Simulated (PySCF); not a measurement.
# Spinor energies of Cf⁶¹⁺ (californium, charge +61)

Start: [Kr] 4d1; 4d3/2 filled at m_j = +3/2. Calculated with PySCF 2.14 in an uncontracted even-tempered set (16 s from 11 bohr⁻², ratio 2.8; 14 p from 14 bohr⁻², ratio 2.8; 9 d from 14 bohr⁻², ratio 2.8; 3 f from 51 bohr⁻², ratio 3): generalised Hartree-Fock with the X2C-1e Hamiltonian and a Gaussian nucleus; one run each with spin-orbit coupling (SO) switched off, then screened by Boettger's factors.

| spinor shell | electrons | ε, spin-free (eV) | ε, screened SO (eV) | weight of nominal j (screened SO) | rms radius, screened SO (bohr) |
| --- | --- | --- | --- | --- | --- |
| 1s1/2 | 2 | -139497.9 | -139375.0 | 1.000 | 0.0138 |
| 2s1/2 | 2 | -29850.1 | -29808.9 | 1.000 | 0.0560 |
| 2p1/2 | 2 | -24978.1 | -28917.0 | 1.000 | 0.0466 |
| 3s1/2 | 2 | -10322.8 | -10307.7 | 1.000 | 0.142 |
| 3p1/2 | 2 | -8958.3 | -9914.2 | 1.000 | 0.134 |
| 3p3/2 | 4 | -8958.3 | -8620.0 | 1.000 | 0.153 |
| 3d3/2 | 4 | -7885.9 | -8033.8 | 1.000 | 0.132 |
| 3d5/2 | 6 | -7885.9 | -7776.2 | 1.000 | 0.137 |
| 4s1/2 | 2 | -4844.5 | -4839.1 | 1.000 | 0.297 |
| 4p1/2 | 2 | -4350.7 | -4671.2 | 1.000 | 0.289 |
| 4p3/2 | 4 | -4350.7 | -4235.5 | 1.000 | 0.316 |
| 4d3/2 | 1 | -3947.9 | -3997.8 | 1.000 | 0.301 |

(1) Where does 2p3/2 lie, and what is the 2p spin-orbit splitting (screened SO)?

| quantity | spin-free | screened SO |
| --- | --- | --- |
| E (hartree) | -29830.14294 | -29965.42752 |
| M_J | 3/2 | 3/2 |
| ⟨J²⟩ | 4.127 | 3.750 |
| ⟨L²⟩ | 6.001 | 6.295 |
| ⟨S²⟩ | 0.750 | 1.044 |

Each row is a mean over spinors that exchange with the open shell spreads, by up to 18.997 eV (4p1/2).

Breit and QED terms are absent; they matter most for the inner s and p1/2 levels.

Densities and radii are taken from the X2C orbitals without a picture-change correction, which distorts them close to the nucleus.

Without spin-orbit coupling the j labels of p, d and f shells carry no meaning; the spin-free column gives the mean over the occupied spinors of each nl shell, and its ⟨J²⟩ belongs to a mixture of degenerate components.

Results:

(1) At -23644.4 eV, 5272.5 eV above 2p1/2.
